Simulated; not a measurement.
Species: Fm3+. Configuration: [Hg] 5f11 6p5 7s1 (not the ground configuration). Method: Dirac Kohn-Sham, SOGGA, spin-unpolarised, spherical densities, finite nucleus; open shells fill j = l - 1/2 first; Fermi nuclear charge, rms radius 5.89 fm (estimated from 0.836 A^(1/3) + 0.57 fm); computed with a radial shooting solver on a logarithmic mesh with Libxc functionals.

Normalised radial functions P(r) = r R(r) (large component), r in bohr:

r	6p1/2
0.0007998	0.0154
0.001093	0.0200
0.001493	0.0262
0.002039	0.0346
0.002786	0.0460
0.003776	0.0611
0.005158	0.0818
0.007047	0.1086
0.009627	0.1410
0.01315	0.1746
0.01782	0.1981
0.02435	0.1927
0.03327	0.1307
0.04545	-0.0040
0.06209	-0.1781
0.08482	-0.2753
0.115	-0.1549
0.157	0.1751
0.2146	0.3820
0.2931	0.1007
0.4004	-0.4352
0.5471	-0.4674
0.7414	0.2000
1.013	0.8966
1.384	0.9794
1.89	0.5930
2.583	0.2101
3.528	0.0400
4.782	0.0037
6.533	0.0001
8.924	0.0000

6p1/2: eigenvalue -69.118 eV, 4 radial nodes at r = 0.0451, 0.135, 0.311, 0.688 bohr, <r> = 1.36 bohr, 90 % of the charge inside 1.95 bohr.

Run time: the calculation behind this took 0.21 s on one thread of Arm Neoverse V2. The host was shared, so the time is rough.
